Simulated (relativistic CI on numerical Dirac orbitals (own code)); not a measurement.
Radial Dirac CI calculation of Cd XXI.

Command:

```sh
python run_levels.py task.json out
```

Input:

```
atom Cd  Z=48  charge=20  electrons=28
nucleus A=114  rms_radius_fm=4.6087
hamiltonian dirac-coulomb  breit=off  qed=on  c_scale=1
orbitals kli  potential=per-configuration
slater_scale 1
correlation none
mixing on
grid step=0.0125 r_max=7.1
scf mixing=0.4 start=thomas-fermi max_iterations=20 tolerance=2e-08 node_fill=0.05
configurations
  [Ar] 3d10
  [Ar] 3d9 4s
  [Ar] 3d9 4p
  [Ar] 3d9 4d
  [Ar] 3d9 4f
end
```

Output:

```
SCF 1: [Ar] 3d10
 iter      energy (Ha)   residual   last orbital (Ha)
    1     -5369.524072   3.09e+00    -26.00487
    2     -5416.477676   1.15e+00    -31.10683
    3     -5426.322276   6.39e-02    -35.37483
    4     -5426.384028   4.05e-02    -35.62279
    5     -5426.384409   1.63e-03    -35.50720
    6     -5426.384417   6.97e-04    -35.49550
    7     -5426.384475   3.67e-05    -35.49800
    8     -5426.384476   1.91e-06    -35.49822
    9     -5426.384476   5.08e-07    -35.49823
   10     -5426.384476   5.48e-09    -35.49822
SCF 2: [Ar] 3d9 4s
 iter      energy (Ha)   residual   last orbital (Ha)
    1     -5355.457773   3.15e+00    -19.43960
    2     -5402.031373   1.19e+00    -20.72880
    3     -5412.260753   7.47e-02    -21.53710
    4     -5412.344641   4.31e-02    -21.51043
    5     -5412.346070   1.70e-03    -21.45019
    6     -5412.346075   1.05e-03    -21.44743
    7     -5412.346123   4.55e-05    -21.44827
    8     -5412.346123   1.25e-06    -21.44834
    9     -5412.346123   5.47e-07    -21.44834
   10     -5412.346123   5.54e-10    -21.44834
SCF 3: [Ar] 3d9 4p
 iter      energy (Ha)   residual   last orbital (Ha)
    1     -5353.683405   3.14e+00    -17.56811
    2     -5400.269851   1.19e+00    -18.84130
    3     -5410.493863   7.54e-02    -19.64510
    4     -5410.580782   4.30e-02    -19.62263
    5     -5410.582101   1.59e-03    -19.56585
    6     -5410.582080   1.02e-03    -19.56337
    7     -5410.582137   4.25e-05    -19.56416
    8     -5410.582137   1.40e-06    -19.56422
      ... 12 steps not shown
SCF 5: [Ar] 3d9 4f
 iter      energy (Ha)   residual   last orbital (Ha)
    1     -5347.842593   3.16e+00    -13.79757
    2     -5394.924923   1.19e+00    -14.33183
    3     -5405.248183   7.60e-02    -14.62840
    4     -5405.341259   4.19e-02    -14.52450
    5     -5405.342910   1.25e-03    -14.45711
    6     -5405.342873   7.60e-04    -14.45543
    7     -5405.342940   2.98e-05    -14.45565
    8     -5405.342940   6.35e-06    -14.45570
    9     -5405.342940   8.99e-07    -14.45569
   10     -5405.342940   1.29e-09    -14.45569
orbital energies (Ha): 2s -166.4490  2p1/2 -156.5136  2p3/2 -149.4361  3s -48.0195  3p1/2 -44.0432  3p3/2 -42.7326  3d3/2 -35.7698  3d5/2 -35.4982
configuration averages (Ha): Dirac-Coulomb, Breit, QED
  3d10                         -5426.384476    0.000000    2.553004
  3d9 4s                       -5412.346123    0.000000    2.561947
  3d9 4p                       -5410.582137    0.000000    2.554706
  3d9 4d                       -5407.941548    0.000000    2.554272
  3d9 4f                       -5405.342940    0.000000    2.554437
levels: no., configuration, term, J, E (cm-1), weight
   1 3d10                   1S   0                0.0  1.00
   2 3d9 4s                 3D   3          3055813.4  1.00
   3 3d9 4s                 3D   2          3062812.7  0.51
   4 3d9 4s                 3D   1          3115092.9  1.00
   5 3d9 4s                 1D   2          3120865.7  0.51
   6 3d9 4p                 3P*  2          3385150.4  0.67
   7 3d9 4p                 3F*  3          3391679.6  0.50
   8 3d9 4p                 3F*  2          3445657.7  0.85
   9 3d9 4p                 3P*  1          3453310.1  0.60
  10 3d9 4p                 3F*  4          3462765.9  1.00
  11 3d9 4p                 1D*  2          3474478.6  0.62
  12 3d9 4p                 1P*  1          3480265.7  0.83
  13 3d9 4p                 3D*  3          3482599.7  0.74
  14 3d9 4p                 3P*  0          3509265.8  1.00
lowest total energy -5423.831532 Ha
end: converged
```

Against the reference input this run has: start potential thomas-fermi, iteration limit 20, Breit term off. The reference run ends at -5420.061878 Ha with Breit and QED terms.
